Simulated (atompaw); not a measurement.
neptunium: PAW (atompaw) pseudisation with LDA (PW92), scalar-relativistic reference atom.

- Element: Np (Z = 93)
- Generator: atompaw 4.2.0.5
- Type: PAW
- Functional: LDA (PW92)
- Relativity: scalar-relativistic
- Frozen core: [Xe] 4f14 5d10
- Valence charge: 15
- Reference configuration: 5f4 6s2 6p6 6d1 7s2 7p0
- Partial waves: 6s (bound): rc 1.90 bohr; 7s (bound): rc 2.30 bohr; 6p (bound): rc 2.05 bohr; 7p (bound, empty): rc 3.00 bohr; 6d (bound): rc 3.00 bohr; 6d channel at 0.4 Ry: rc 3.00 bohr; 5f (bound): rc 3.00 bohr; 5f channel at 0.8 Ry: rc 3.00 bohr
- Local potential: ultrasoft scheme with l = 4 at 0 Ry, radius 2.50 bohr
- Core correction: smooth core density matched at 2.65 bohr
- Augmentation charge: sinc compensation charge, radius 2.35 bohr; PAW radius 3.00 bohr; waves and projectors: custom rrkj gramschmidtortho

All-electron outer shells of the reference configuration (LDA (PW92), scalar-relativistic, ld1.x):

| shell | level (eV) | outermost node (bohr) | outermost maximum (bohr) |
| --- | --- | --- | --- |
| 5p | -217.31 | 0.40 | 0.69 |
| 5d | -104.67 | 0.42 | 0.78 |
| 6s | -50.19 | 0.76 | 1.31 |
| 6p | -24.13 | 0.87 | 1.58 |
| 7s | -4.47 | 1.71 | 3.38 |
| 5f | -4.41 | 0.43 | 1.02 |
| 6d | -2.42 | 1.05 | 2.38 |
| 7p | -1.21 | 2.17 | 4.92 |

Results:

```json
{"Cutoffs needed": "18 Ry and 35 Ry (the cutoffs (Ry, on a coarse ladder) from which the occupation-weighted sum of valence levels, in a spherical-Bessel basis at the reference potential, stays within 10 and 1 mRy of its value at 400 Ry)", "Ghost test": "no extra level below or beside the all-electron valence levels (s, p, d, f tested) (spherical-Bessel basis up to 400 Ry, 20 bohr box)", "Lowest eigenvalue of the overlap operator": "0.07 (p channel)", "Overlap eigenvalues printed by atompaw (projector basis)": "0.033, 0.0963, 0.142, 0.333, 4.96, 5.55, 9.96, 3.3e+07", "Share of each valence orbital outside the PAW sphere": "6s 0 %, 7s 75 %, 6p 4 %, 7p 95 %, 6d 48 %, 5f 3 %"}
```

Generation and tests took about 11 s on one core of a shared server CPU.
